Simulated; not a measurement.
One composition, many first guesses: HfCl3(OH). Multiplicity 1 throughout.

Calculation: PBE0/def2-TZVP with def2 ECPs, restricted.

```tsv
	start	first stationary point	final structure	point group	ΔE (kcal/mol)
A	tetrahedral	minimum	same bonds, tetrahedral	C3v	0.0
B	square pyramidal with the centre at the apex	minimum	same bonds, tetrahedral	C3v	0.0
C	trigonal monopyramidal, O at the apex	minimum	same bonds, tetrahedral	C3v	0.0
D	square planar, trans Cl/Cl, Cl/O	minimum	same bonds, tetrahedral	C3v	0.0
E	square planar, trans Cl/Cl, Cl/O	minimum	same bonds, tetrahedral	C3v	0.0
F	square pyramidal with the centre at the apex	minimum	same bonds, tetrahedral	C3v	0.0
G	seesaw, trans Cl/Cl	minimum	same bonds, tetrahedral	C3v	0.0
```

ΔE is the electronic energy of the final structure above the lowest one found. Bonds are judged by distance (1.2 times the sum of covalent radii, 1.32 for bridging hydrogen, 1.5 where pieces are held stiffly; atoms across a flat four-ring of two O, N, S or halogen bridges, and doubly bridged s-block atoms, are not joined). An optimiser finds the nearest stationary point, so a lower structure may exist.
Spin–orbit coupling is left out, which matters for heavy atoms.
